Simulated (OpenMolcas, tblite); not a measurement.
## C2H6AlN (SMILES CC#[N+][AlH3-]): the HOMO–LUMO gap, rung by rung

C2H6AlN has 10 atoms, charge 0, and is taken as a singlet. As SMILES, `CC#[N+][AlH3-]`. The coordinates come from a PBE0-D4/def2-TZVP relaxation.

Quantity: the HOMO–LUMO gap, in eV. The values are calculated.

| level | kind | program | value (eV) | CPU time |
| --- | --- | --- | --- | --- |
| GFN1-xTB | semi-empirical | tblite | 3.68 | – |
| HF/6-31G* (spherical functions) | Hartree–Fock | OpenMolcas | 13.72 | 8.2 s |
| SVWN5/6-31G* (spherical functions) | LDA | OpenMolcas | 4.15 | 29 s |
| BLYP/6-31G* (spherical functions) | GGA | OpenMolcas | 4.30 | 40 s |
| TPSS/6-31G* (spherical functions) | meta-GGA | OpenMolcas | 4.63 | 52 s |
| BHLYP/6-31G* (spherical functions) | global hybrid | OpenMolcas | 8.89 | 38 s |
| M06-2X/6-31G* (spherical functions) | hybrid meta-GGA | OpenMolcas | 8.69 | 42 s |
| B2PLYP/6-31G* (spherical functions) | double hybrid | OpenMolcas | 9.20 | 24 s |

The values span 3.68 to 13.72 eV. Orbital gaps aren't excitation energies, and those of double hybrids come from the SCF part alone; they tend to grow with the share of exact exchange. Times are those of the runs behind each value, whatever else they computed, on shared processors of several kinds: orders of magnitude only.

Hardware for the timed runs behind this: one thread of AMD EPYC 7R43 (Zen 3). The hosts were shared with other jobs.
